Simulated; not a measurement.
Gas-phase electronic energies from the program, PBE0-D4/def2-TZVP geometries. CCSD(T)/CBS is the MP2 limit (def2-TZVPP, def2-QZVPP) plus CCSD(T) − MP2 in def2-TZVPP, frozen cores. Each species was taken in one conformer, which may not be the lowest.

Consider the ligand exchange at the Si–N bond: `B[SiH2]N[SiH3]` + `N=C(F)F` → `FC(F)=N[SiH3]` + `B[SiH2]N`.

`B[SiH2]N[SiH3]`:

Z-matrix (Å, degrees):
```
Si
N 1 1.733
B 1 2.003 2 113.1
H 1 1.490 2 107.6 3 124.8
H 1 1.502 2 113.1 3 -118.8
Si 2 1.725 1 128.4 3 -160.0
H 2 1.010 1 115.0 3 29.2
H 3 1.196 1 119.8 2 167.5
H 3 1.198 1 123.0 2 -15.5
H 6 1.491 2 113.5 1 -97.9
H 6 1.485 2 107.3 1 21.7
H 6 1.488 2 110.2 1 141.7
```

`N=C(F)F`:

Cartesian coordinates in Å:
```
N -0.238 0.637 0.719
C 0.225 -0.016 -0.223
F 1.271 0.356 -0.908
F -0.207 -1.162 -0.712
H -1.051 0.186 1.125
```

`FC(F)=N[SiH3]`:

Z-matrix (Å, degrees):
```
Si
N 1 1.734
H 1 1.486 2 113.0
H 1 1.481 2 107.1 3 121.0
H 1 1.482 2 107.1 3 -121.0
C 2 1.224 1 131.4 3 0.1
F 6 1.323 2 128.3 1 -0.0
F 6 1.312 2 124.7 1 -180.0
```

`B[SiH2]N`:

Cartesian coordinates in Å:
```
B 0.770 -0.177 1.438
Si -0.524 -0.328 -0.083
N 0.049 0.482 -1.493
H 1.630 0.656 1.478
H 0.668 -0.897 2.388
H -1.818 0.192 0.483
H -0.802 -1.743 -0.461
H -0.474 0.439 -2.353
H 0.502 1.376 -1.396
```

| level | ΔE (eV) |
| --- | --- |
| SCS-MP2/def2-TZVPP | 0.05 |
| CCSD/CBS(def2) | 0.06 |

Q: What does CCSD(T)/CBS give? (Estimate.)

A: the program gave: +0.06 eV. The listed levels differ from it by -0.01, 0.00 eV.

Largest T1 diagnostic among the species: 0.013.

From BLYP to BHLYP (50 % exact exchange), in def2-TZVPP and without D4, ΔE moves by +0.03 eV. Leaving LDA and LC-ωPBE aside and taking each functional with its dispersion term where it has one, the values, not all of them listed here, spread over 0.03 eV, from B2PLYP to BHLYP-D4.

CCSD(T)/CBS has its own doubt, a few kJ/mol and more with outer-core shells, so smaller differences from it don't rank the levels.

Wall times of runs on species here (5 to 12 atoms): LC-wPBE/def2-TZVPP single point (4 runs), 1.9 to 3.1 s each; BHLYP-D4/def2-TZVPP single point (4 runs), 2.1 to 3.6 s each; PBE0-D4/def2-TZVPP single point (4 runs), 1.9 to 3.3 s each; PBE0-D4/def2-TZVP relaxation (4 runs), 23 to 55 s each; CCSD(T)/def2-TZVPP single point (4 runs), 29 s to 2.2 min each; PBE0-D4/def2-TZVP vibrational analysis (4 runs), 53 s to 2.3 min each. They ran on 2 to 4 threads of Arm Neoverse N1 or Arm Neoverse V1 (where recorded). Some hosts were shared with other jobs. The program was a development build.
